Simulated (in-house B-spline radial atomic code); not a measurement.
Ionisation energies along the 3-electron series, configuration [He] 2s1, as differences of self-consistent energies. Dirac energy differences include first-order Breit, QED and recoil terms. NIST's values go from ground level to ground level; the uncertainty of those that are theory runs from under 0.1 % in few-electron ions to several per cent in heavy many-electron ones. Computed with an all-electron radial atomic-structure program (B-spline basis): Dirac-Hartree-Fock, average of the configuration, finite nuclei.

| ion | configuration after | ionisation energy (eV) | IE/(q+1)² (eV) | -ε less Coulomb ΔSCF (eV) | Breit and QED recoil part (eV) | tabulated value (eV) | computed minus tabulated (eV) |
| --- | --- | --- | --- | --- | --- | --- | --- |
| Tl78+ | 1s2 | 24233.5 | 3.8829 | 0.028239 | -50.565 | 24234.1 | -1 |
| Pb79+ | 1s2 | 24937.6 | 3.8965 | 0.029002 | -52.948 | 24938.2 | -1 |
| Bi80+ | 1s2 | 25656.2 | 3.9104 | 0.029799 | -55.423 | 25656.9 | -1 |
| Po81+ | 1s2 | ? | ? | ? | ? | ? | ? |
| At82+ | 1s2 | 27138.5 | 3.9394 | 0.031509 | -60.664 | 27139 | 0 |
| Rn83+ | 1s2 | ? | ? | ? | ? | ? | ? |
| Fr84+ | 1s2 | 28682.3 | 3.9699 | 0.033383 | -66.315 | 28683.4 | -1 |
| Ra85+ | 1s2 | 29478.7 | 3.9858 | 0.03439 | -69.304 | 29479.8 | -1 |
| Ac86+ | 1s2 | 30292.3 | 4.0022 | 0.035451 | -72.403 | 30293.1 | -1 |
| Th87+ | 1s2 | 31122.0 | 4.0189 | 0.036559 | -75.631 | 31122.8 | -1 |
| Pa88+ | 1s2 | 31970.7 | 4.0362 | 0.037732 | -78.969 | 31971.6 | -1 |
| U89+ | 1s2 | 32835.5 | 4.0538 | 0.038954 | -82.457 | 32836.5 | -1 |
| Np90+ | 1s2 | 33721.3 | 4.0721 | 0.040256 | -86.057 | 33722.2 | -1 |
| Pu91+ | 1s2 | 34623.6 | 4.0907 | 0.04161 | -89.827 | 34625.8 | -2 |
| Am92+ | 1s2 | 35546.9 | 4.1099 | 0.043047 | -93.728 | 35549.4 | -2 |
| Cm93+ | 1s2 | 36491.8 | 4.1299 | 0.044573 | -97.756 | 36493 | -1 |
| Bk94+ | 1s2 | ? | ? | ? | ? | ? | ? |
| Cf95+ | 1s2 | 38442.3 | 4.1713 | 0.04787 | -106.3 | 38443.5 | -1 |

(1) Fill in the row of Po81+.

(2) Fill in the row of Rn83+.

(3) Fill in the row of Bk94+.

## Answers

(1) ionisation energy (eV): 26389.6; IE/(q+1)² (eV): 3.9247; -ε less Coulomb ΔSCF (eV): 0.030634; Breit and QED recoil part (eV): -57.996; tabulated value (eV): 26390.4; computed minus tabulated (eV): -1.

(2) ionisation energy (eV): 27902.1; IE/(q+1)² (eV): 3.9544; -ε less Coulomb ΔSCF (eV): 0.032422; Breit and QED recoil part (eV): -63.438; tabulated value (eV): 27903.1; computed minus tabulated (eV): -1.

(3) ionisation energy (eV): 37456.5; IE/(q+1)² (eV): 4.1503; -ε less Coulomb ΔSCF (eV): 0.046178; Breit and QED recoil part (eV): -101.95; tabulated value (eV): 37457.6; computed minus tabulated (eV): -1.

Run times: 36 timed runs behind this needed 0.09 to 0.34 s of wall time each (median 0.17 s), on one thread (processor not recorded).
